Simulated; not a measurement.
Reactions of `[F][Sn]([SiH3])([Cl])[Cl]`.

Computed with an electronic-structure code on PBE0-D4/def2-TZVP structures; ΔE is electronic, products minus reactants. CCSD(T)/CBS adds triple-zeta CCSD(T) − MP2 to the extrapolated MP2 energy (def2 sets, frozen cores). This one scheme is used for every species. Functionals use def2-TZVPP. Elements past krypton have def2 core potentials. For Ga, Sn outer-core shells are correlated without core-valence functions, which leaves a few kJ/mol of doubt a bond. Scalar relativity is left out up to krypton. Each species was taken in one conformer, which may not be the lowest.

| reaction | HF/CBS(def2) (kJ/mol) | ωB97M-V (kJ/mol) | CCSD/CBS(def2) (kJ/mol) |
| --- | --- | --- | --- |
| `[F][Sn]([SiH3])([Cl])[Cl]` + `[CH2]1[CH2][GaH]1` → `[SiH3][CH]1[CH2][GaH]1` + `[F][SnH]([Cl])[Cl]` | 0 | -14 | -6 |
| `[F][Sn]([SiH3])([Cl])[Cl]` + `C[SiH](N)S` → `C[SiH](S)N[SiH3]` + `[F][SnH]([Cl])[Cl]` | -24 | -14 | -11 |
| `[F][Sn]([SiH3])([Cl])[Cl]` + `OBCl` → `[SiH3]OBCl` + `[F][SnH]([Cl])[Cl]` | -65 | -40 | -40 |
| `[F][Sn]([SiH3])([Cl])[Cl]` + `CC(F)S` → `CC(F)S[SiH3]` + `[F][SnH]([Cl])[Cl]` | -9 | -7 | -3 |
| `[F][Sn]([SiH3])([Cl])[Cl]` + `O[SiH2][SiH3]` → `[SiH3]O[SiH2][SiH3]` + `[F][SnH]([Cl])[Cl]` | -88 | -61 | -62 |
| `[F][Sn]([SiH3])([Cl])[Cl]` + `C=C[SiH](C)O` → `C=C[SiH](C)O[SiH3]` + `[F][SnH]([Cl])[Cl]` | -91 | -63 | -65 |

Give the CCSD(T)/CBS values in the same order. (Estimate.)

Computed: -13, -11, -38, -4, -58, -61 kJ/mol.

Largest T1 diagnostic: 0.017, for `[SiH3][CH]1[CH2][GaH]1`.

Wall-clock times of runs on species here (5 to 16 atoms): PBE0-D4/def2-TZVPP single point (14 runs), 0.95 to 8 s each on 2 to 4 threads, plus one NVIDIA H100 GPU for 2 of the runs; PBE0-D4/def2-TZVP vibrational analysis (10 runs), 42 s to 7.6 min each on 2 to 4 threads, plus one NVIDIA H100 GPU for one of the runs. They ran on various AMD EPYC, Arm Neoverse and Intel Xeon processors (where recorded). Some hosts and some GPUs were shared with other jobs. The program was a development build.
